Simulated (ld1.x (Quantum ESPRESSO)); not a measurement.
**americium (Am): TM pseudisation with PBE, fully relativistic reference atom.**

ld1.x (Quantum ESPRESSO) 7.5 was run on this input:

```
&input
   title='Am', zed=95., rel=2, dft='PBE', iswitch=3,
   config='[Rn] 5f7 6d0 7s2 7p0', rel_dist='average',
   nld=7, rlderiv=4.50, eminld=-2.0, emaxld=5.0, deld=0.02
 /
 &inputp
   pseudotype=2, tm=.true., lloc=0,
   nlcc=.true.,
   file_pseudopw='Am.UPF', file_wfcaegen='ae.wfc', file_wfcncgen='nc.wfc', file_beta='beta', file_chi='chi'
 /
4
7P  2  1   0.00   0.00  4.15  4.15  0.0
6D  3  2   0.00   0.00  4.05  4.05  0.0
5F  4  3   7.00   0.00  1.50  1.50  0.0
7S  1  0   2.00   0.00  3.05  3.05  0.0
 &test
   configts(1)='5f7 6d0 7s2 7p0'
 /
```

Command:

```bash
ld1.x < Am.in > Am.out
```

The program printed (shortened: banner, matrices, multipoles, cross overlaps and the repeated all-electron block are left out):

```
Program LD1 v.7.5
 classical turning point too close to mesh           7           0          -1
 classical turning point too close to mesh           7           1           1
 classical turning point too close to mesh           7           1          -2
 classical turning point too close to mesh           5           3           3
 classical turning point too close to mesh           5           3          -4
 classical turning point too close to mesh           6           2           2
 classical turning point too close to mesh           6           2          -3
 classical turning point too close to mesh           7           1          -2
 state nlj           5           3   2.5000000000000000       not converged
 state nlj           5           3   3.5000000000000000       not converged
 state nlj           6           2   1.5000000000000000       not converged
 state nlj           6           2   2.5000000000000000       not converged
 state nlj           7           1   1.5000000000000000       not converged
 state nlj           5           3   2.5000000000000000       not converged
 state nlj           5           3   3.5000000000000000       not converged
 state nlj           6           2   1.5000000000000000       not converged
 state nlj           6           2   2.5000000000000000       not converged
 state nlj           7           1   1.5000000000000000       not converged
 classical turning point too close to mesh           7           1           1
     --------------------------- All-electron run ----------------------------

     Am
     dirac relativistic calculation

     atomic number is 95.00
     dft =PBE   lsd =0 sic =0 latt =0  beta=0.20 tr2=1.0E-14
     Exchange-correlation= PBE
                           (   1   4   3   4   0   0   0)
     mesh =1293 r(mesh) =  99.09937 a.u. xmin = -7.00 dx = 0.01250
     1 Ry =  13.60569312 eV, c = 137.03599908

     n l j   nl                  e(Ry)          e(Ha)          e(eV)
     Spin orbit split results
     1 0 0.5 1S 1( 2.00)     -9212.0755     -4606.0377   -125336.6721
     2 0 0.5 2S 1( 2.00)     -1741.4615      -870.7307    -23693.7907
     2 1 0.5 2P 1( 2.00)     -1680.2730      -840.1365    -22861.2793
     2 1 1.5 2P 1( 4.00)     -1349.5993      -674.7996    -18362.2333
     3 0 0.5 3S 1( 2.00)      -444.0119      -222.0060     -6041.0901
     3 1 0.5 3P 1( 2.00)      -416.3266      -208.1633     -5664.4125
     3 1 1.5 3P 1( 4.00)      -339.4797      -169.7398     -4618.8561
     4 0 0.5 4S 1( 2.00)      -115.1713       -57.5856     -1566.9853
     4 1 0.5 4P 1( 2.00)      -102.6029       -51.3015     -1395.9839
     4 1 1.5 4P 1( 4.00)       -82.2434       -41.1217     -1118.9787
     3 2 1.5 3D 1( 4.00)      -296.4640      -148.2320     -4033.5984
     3 2 2.5 3D 1( 6.00)      -281.1763      -140.5882     -3825.5986
     5 0 0.5 5S 1( 2.00)       -25.8307       -12.9154      -351.4447
     5 1 0.5 5P 1( 2.00)       -20.8416       -10.4208      -283.5639
     5 1 1.5 5P 1( 4.00)       -15.8381        -7.9191      -215.4889
     4 2 1.5 4D 1( 4.00)       -62.4863       -31.2432      -850.1701
     4 2 2.5 4D 1( 6.00)       -58.7863       -29.3931      -799.8282
     6 0 0.5 6S 1( 2.00)        -3.7169        -1.8584       -50.5704
     5 2 1.5 5D 1( 4.00)        -8.5773        -4.2886      -116.6996
     5 2 2.5 5D 1( 6.00)        -7.8332        -3.9166      -106.5759
     4 3 2.5 4F 1( 6.00)       -32.7827       -16.3914      -446.0315
     4 3 3.5 4F 1( 8.00)       -31.7919       -15.8960      -432.5512
     6 1 0.5 6P 1( 2.00)        -2.2762        -1.1381       -30.9687
     6 1 1.5 6P 1( 4.00)        -1.4979        -0.7490       -20.3800
     5 3 2.5 5F 1( 3.00)        -0.2275        -0.1138        -3.0957
     5 3 3.5 5F 1( 4.00)        -0.1429        -0.0714        -1.9438
     6 2 1.5 6D 1( 0.00)        -0.1071        -0.0535        -1.4570
     6 2 2.5 6D 1( 0.00)        -0.0773        -0.0386        -1.0512
     7 0 0.5 7S 1( 2.00)        -0.2863        -0.1431        -3.8949
     7 1 0.5 7P 1( 0.00)        -0.0989        -0.0494        -1.3455
     7 1 1.5 7P 1( 0.00)        -0.0608        -0.0304        -0.8273
     Averaged results
     1 0     1S 1( 2.00)     -9212.0755     -4606.0377   -125336.6721
     2 0     2S 1( 2.00)     -1741.4615      -870.7307    -23693.7907
     2 1     2P 1( 6.00)     -1459.8239      -729.9119    -19861.9153
     3 0     3S 1( 2.00)      -444.0119      -222.0060     -6041.0901
     3 1     3P 1( 6.00)      -365.0953      -182.5477     -4967.3749
     4 0     4S 1( 2.00)      -115.1713       -57.5856     -1566.9853
     4 1     4P 1( 6.00)       -89.0299       -44.5150     -1211.3137
     3 2     3D 1(10.00)      -287.2914      -143.6457     -3908.7986
     5 0     5S 1( 2.00)       -25.8307       -12.9154      -351.4447
     5 1     5P 1( 6.00)       -17.5059        -8.7530      -238.1806
     4 2     4D 1(10.00)       -60.2663       -30.1332      -819.9649
     6 0     6S 1( 2.00)        -3.7169        -1.8584       -50.5704
     5 2     5D 1(10.00)        -8.1308        -4.0654      -110.6254
     4 3     4F 1(14.00)       -32.2165       -16.1083      -438.3284
     6 1     6P 1( 6.00)        -1.7573        -0.8787       -23.9096
     5 3     5F 1( 7.00)        -0.1792        -0.0896        -2.4375
     6 2     6D 1( 0.00)        -0.0892        -0.0446        -1.2136
     7 0     7S 1( 2.00)        -0.2863        -0.1431        -3.8949
     7 1     7P 1( 0.00)        -0.0735        -0.0368        -1.0001

     final scf error:  9.9E-15 reached in  45 iterations

     Etot =  -61041.857651 Ry,  -30520.928826 Ha, -830516.782861 eV

     Ekin =   76360.190786 Ry,   38180.095393 Ha, 1038933.322645 eV
     Encl = -159047.536062 Ry,  -79523.768031 Ha,-2163951.967629 eV
     Eh   =   22662.631857 Ry,   11331.315928 Ha,  308340.814404 eV
     Exc  =   -1017.144232 Ry,    -508.572116 Ha,  -13838.952281 eV

     normalization and overlap integrals

     s(1S/1S) =  1.000000  <r> =   0.0130  <r2> =    0.0002  r(max) =   0.0076
     s(2S/2S) =  1.000000  <r> =   0.0537  <r2> =    0.0035  r(max) =   0.0460
     s(2P/2P) =  1.000000  <r> =   0.0433  <r2> =    0.0024  r(max) =   0.0332
     s(2P/2P) =  1.000000  <r> =   0.0540  <r2> =    0.0036  r(max) =   0.0422
     s(3S/3S) =  1.000000  <r> =   0.1401  <r2> =    0.0226  r(max) =   0.1298
     s(3P/3P) =  1.000000  <r> =   0.1314  <r2> =    0.0203  r(max) =   0.1205
     s(3P/3P) =  1.000000  <r> =   0.1505  <r2> =    0.0264  r(max) =   0.1382
     s(4S/4S) =  1.000000  <r> =   0.3036  <r2> =    0.1042  r(max) =   0.2890
     s(4P/4P) =  1.000000  <r> =   0.3015  <r2> =    0.1036  r(max) =   0.2854
     s(4P/4P) =  1.000000  <r> =   0.3388  <r2> =    0.1304  r(max) =   0.3194
     s(3D/3D) =  1.000000  <r> =   0.1295  <r2> =    0.0197  r(max) =   0.1076
     s(3D/3D) =  1.000000  <r> =   0.1351  <r2> =    0.0213  r(max) =   0.1118
     s(5S/5S) =  1.000000  <r> =   0.6265  <r2> =    0.4389  r(max) =   0.5967
     s(5P/5P) =  1.000000  <r> =   0.6495  <r2> =    0.4738  r(max) =   0.6118
     s(5P/5P) =  1.000000  <r> =   0.7292  <r2> =    0.5969  r(max) =   0.6846
     s(4D/4D) =  1.000000  <r> =   0.3342  <r2> =    0.1287  r(max) =   0.3076
     s(4D/4D) =  1.000000  <r> =   0.3451  <r2> =    0.1370  r(max) =   0.3194
     s(6S/6S) =  1.000000  <r> =   1.3883  <r2> =    2.1558  r(max) =   1.2632
     s(5D/5D) =  1.000000  <r> =   0.8091  <r2> =    0.7438  r(max) =   0.7380
     s(5D/5D) =  1.000000  <r> =   0.8371  <r2> =    0.7963  r(max) =   0.7566
     s(4F/4F) =  1.000000  <r> =   0.3313  <r2> =    0.1282  r(max) =   0.2681
     s(4F/4F) =  1.000000  <r> =   0.3367  <r2> =    0.1322  r(max) =   0.2749
     s(6P/6P) =  1.000000  <r> =   1.5578  <r2> =    2.7354  r(max) =   1.3787
     s(6P/6P) =  1.000000  <r> =   1.8248  <r2> =    3.7675  r(max) =   1.5819
     s(5F/5F) =  1.000000  <r> =   1.3390  <r2> =    2.3030  r(max) =   0.9475
     s(5F/5F) =  1.000000  <r> =   1.4066  <r2> =    2.6018  r(max) =   0.9715
     s(6D/6D) =  1.000000  <r> =   3.5077  <r2> =   15.3622  r(max) =   2.3599
     s(6D/6D) =  1.000000  <r> =   3.8988  <r2> =   19.1556  r(max) =   2.5437
     s(7S/7S) =  1.000000  <r> =   4.0769  <r2> =   18.8979  r(max) =   3.4336
     s(7P/7P) =  1.000000  <r> =   5.5993  <r2> =   36.2574  r(max) =   4.5205
     s(7P/7P) =  1.000000  <r> =   6.7052  <r2> =   52.0123  r(max) =   5.3850

     ------------------------ End of All-electron run ------------------------

     --------------------- Generating NC pseudopotential ---------------------

      Generating local pot.: lloc=0, matching radius rcloc =   3.0500

      Computing core charge for nlcc:

       r > 2.19 : true rho core
       r < 2.19 : rho core = a sin(br)/r    a=   2.60  b=   1.21

      Integrated core pseudo-charge :   6.31

     Fully relativistic calculation: |psi|^2

     Wfc 7P LC norm =  0.99998371 SC norm =  0.00001622 missing  0.00000007

     Wfc 7P LC norm =  0.99998867 SC norm =  0.00000985 missing  0.00000148

     Wfc 6D LC norm =  0.99994782 SC norm =  0.00005217 missing  0.00000001

     Wfc 6D LC norm =  0.99995789 SC norm =  0.00004065 missing  0.00000146

     Wfc 5F LC norm =  0.99963434 SC norm =  0.00036566 missing  0.00000000

     Wfc 5F LC norm =  0.99965705 SC norm =  0.00034288 missing  0.00000007

      Wfc   7P  rcut= 4.142  Using Troullier-Martins method

      Wfc   7P  rcut= 4.142  Using Troullier-Martins method

      Wfc   6D  rcut= 4.040  Using Troullier-Martins method

      Wfc   6D  rcut= 4.040  Using Troullier-Martins method

      Wfc   5F  rcut= 1.486  Using Troullier-Martins method

      Wfc   5F  rcut= 1.486  Using Troullier-Martins method

     ------------------- End of pseudopotential generation -------------------

 classical turning point too close to mesh           7           0          -1
 classical turning point too close to mesh           7           1           1
 classical turning point too close to mesh           7           1          -2
 classical turning point too close to mesh           5           3           3
 classical turning point too close to mesh           5           3          -4
 classical turning point too close to mesh           6           2           2
 classical turning point too close to mesh           6           2          -3
 classical turning point too close to mesh           7           1          -2
 state nlj           5           3   2.5000000000000000       not converged
 state nlj           5           3   3.5000000000000000       not converged
 state nlj           6           2   1.5000000000000000       not converged
 state nlj           6           2   2.5000000000000000       not converged
 state nlj           7           1   1.5000000000000000       not converged
 state nlj           5           3   2.5000000000000000       not converged
 state nlj           5           3   3.5000000000000000       not converged
 state nlj           6           2   1.5000000000000000       not converged
 state nlj           6           2   2.5000000000000000       not converged
 state nlj           7           1   1.5000000000000000       not converged
 classical turning point too close to mesh           7           1           1
     Computing logarithmic derivative in   4.49242
     Computing logarithmic derivative in   4.49242
     Computing the partial wave expansion
       no projector for channel:   0
     R is outside the sphere for l=    1 j= 0.50
     R is outside the sphere for l=    1 j= 1.50
     R is outside the sphere for l=    2 j= 1.50
     R is outside the sphere for l=    2 j= 2.50
     R is outside the sphere for l=    3 j= 2.50
     R is outside the sphere for l=    3 j= 3.50

     ---------------------- Testing the pseudopotential ----------------------

     Am
     dirac relativistic calculation

     atomic number is 95.00   valence charge is  9.00
     dft =PBE   lsd =0 sic =0 latt =0  beta=0.20 tr2=1.0E-14
     mesh =1293 r(mesh) =  99.09937 xmin = -7.00 dx = 0.01250

     n l  j  nl             e AE (Ry)       e PS (Ry)    De AE-PS (Ry)
     4 3 2.5 5F   1( 3.00)       -0.22753       -0.22748       -0.00005
     4 3 3.5 5F   1( 4.00)       -0.14287       -0.14288        0.00001
     3 2 1.5 6D   1( 0.00)       -0.10709       -0.10709       -0.00000
     3 2 2.5 6D   1( 0.00)       -0.07726       -0.07726        0.00000
     1 0 0.5 7S   1( 2.00)       -0.28627       -0.28627        0.00000
     2 1 0.5 7P   1( 0.00)       -0.09889       -0.09889       -0.00000
     2 1 1.5 7P   1( 0.00)       -0.06081       -0.06081       -0.00000

     eps = 4.8E-15  iter = 16

     Etot =  -61041.857651 Ry,  -30520.928826 Ha, -830516.782861 eV
     Etotps =   -46.692468 Ry,     -23.346234 Ha,    -635.283384 eV

     Ekin =      90.840558 Ry,      45.420279 Ha,    1235.948761 eV
     Encl =     -64.710100 Ry,     -32.355050 Ha,    -880.425769 eV
     Ehrt =      41.337594 Ry,      20.668797 Ha,     562.426620 eV
     Ecxc =     -15.363825 Ry,      -7.681912 Ha,    -209.035487 eV
     (Ecc =      -4.972949 Ry,      -2.486474 Ha,     -67.660412 eV)
     Epseu=     -98.796695 Ry,     -49.398347 Ha,   -1344.197509 eV

     ---------------------- End of pseudopotential test ----------------------
```

Generation and configuration tests took about 3.7 s on one core of a shared server CPU.
